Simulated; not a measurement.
Start from `CB(O)[SiH3]` and change one atom or group to get `CB([SiH3])BS`.

PBE0-D4/def2-TZVP geometries, multiplicity 1. Each molecule was computed in one conformer, which needn't be the lowest.

| property | `CB(O)[SiH3]` |
| --- | --- |
| HOMO–LUMO gap (PBE0/def2-TZVPP) / eV | 6.95 |
| HOMO–LUMO gap (ωB97M-V/def2-TZVPP) / eV | 11.07 |
| LUMO energy (B3LYP/def2-TZVPP) / eV | -0.91 |
| HOMO energy (PBE0/def2-TZVPP) / eV | -7.66 |
| HOMO energy (ωB97M-V/def2-TZVPP) / eV | -9.82 |
| LUMO energy (PBE/def2-TZVPP) / eV | -1.67 |

Question: Give the same properties after the change, and the shifts. (An estimate is asked.)

Answer: the program gave:
```csv
property,`CB([SiH3])BS`,shift
HOMO–LUMO gap (PBE0/def2-TZVPP) / eV,5.54,-1.41
HOMO–LUMO gap (ωB97M-V/def2-TZVPP) / eV,9.59,-1.48
LUMO energy (B3LYP/def2-TZVPP) / eV,-2.02,-1.11
HOMO energy (PBE0/def2-TZVPP) / eV,-7.40,0.26
HOMO energy (ωB97M-V/def2-TZVPP) / eV,-9.50,0.32
LUMO energy (PBE/def2-TZVPP) / eV,-2.78,-1.11
```

With PBE0 the HOMO rises by 0.26 eV and the LUMO falls by 1.14 eV, so the gap narrows by about 1.40 eV. PBE moves the HOMO by 0.18 eV and ωB97M-V by 0.32 eV.

B3LYP here is the variant with VWN-RPA as its local correlation; programs differ in this.

Positive LUMOs are unbound, so they and the gaps depend on the basis.

Wall times of runs on species here (11 to 13 atoms): PBE0-D4/def2-TZVPP single point (2 runs), 3.8 to 4.1 s each on 2 to 4 threads; PBE0-D4/def2-TZVP vibrational analysis, 3.1 min on 2 threads. They ran on Arm Neoverse V1 or Intel Xeon Platinum 8259CL. The hosts were shared, and the program was a development build.
